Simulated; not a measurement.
Reactions of CH$_{9}$FSi$_{3}$ (`FC([SiH3])[SiH2][SiH3]`).

Isolated molecules relaxed with PBE0-D4/def2-TZVP; ΔE leaves out vibrations. CCSD(T)/CBS is the MP2 limit (def2-TZVPP, def2-QZVPP) plus CCSD(T) − MP2 in def2-TZVPP, frozen cores. This one scheme is used for every species. DFT in def2-TZVPP. B3LYP here is the variant with VWN-RPA as its local correlation; programs differ in this. For Ga outer-core shells are correlated without core-valence functions, which leaves a few kJ/mol of doubt a bond. Scalar relativity is left out up to krypton. Each species was taken in one conformer, which may not be the lowest.

```json
{"reaction": "`FC([SiH3])[SiH2][SiH3]` + `[OH][GaH][SH]` → `[SiH3][O][GaH][SH]` + `FC[SiH2][SiH3]`", "B3LYP-D4 (eV)": "-1.20", "PBE-D4 (eV)": "-1.02", "CCSD(T)/CBS(def2) (eV)": "-1.19"}
{"reaction": "`FC([SiH3])[SiH2][SiH3]` + NH₃ → `N[SiH2][SiH3]` + `FC[SiH3]`", "B3LYP-D4 (eV)": "-0.50", "PBE-D4 (eV)": "-0.41", "CCSD(T)/CBS(def2) (eV)": "-0.50"}
{"reaction": "`FC([SiH3])[SiH2][SiH3]` + `F[C]1=C[CH2][AlH]1` → `F[C]1=C([SiH3])[CH2][AlH]1` + `FC[SiH2][SiH3]`", "B3LYP-D4 (eV)": "-0.23", "PBE-D4 (eV)": "-0.21", "CCSD(T)/CBS(def2) (eV)": "-0.23"}
{"reaction": "`FC([SiH3])[SiH2][SiH3]` + `[SiH3][GaH][SH]` → `[SiH3][S][GaH][SiH3]` + `FC[SiH2][SiH3]`", "B3LYP-D4 (eV)": "-0.71", "PBE-D4 (eV)": "-0.71", "CCSD(T)/CBS(def2) (eV)": "-0.76"}
{"reaction": "`FC([SiH3])[SiH2][SiH3]` + H₂ → `FC[SiH3]` + disilane", "B3LYP-D4 (eV)": "-0.33", "PBE-D4 (eV)": "-0.28", "CCSD(T)/CBS(def2) (eV)": "-0.33"}
```

Largest T1 diagnostic: 0.014, for `[OH][GaH][SH]`.

Wall-clock times of runs on species here (2 to 14 atoms): PBE0-D4/def2-TZVPP single point (13 runs), 0.05 to 7.5 s each on 2 to 4 threads, plus one NVIDIA H100 GPU for one of the runs; PBE0-D4/def2-TZVP vibrational analysis (9 runs), 0.15 s to 3.2 min each on 2 to 4 threads, plus one NVIDIA H100 GPU for one of the runs. They ran on various AMD EPYC, Arm Neoverse and Intel Xeon processors (where recorded). Some hosts and some GPUs were shared with other jobs. The program was a development build.
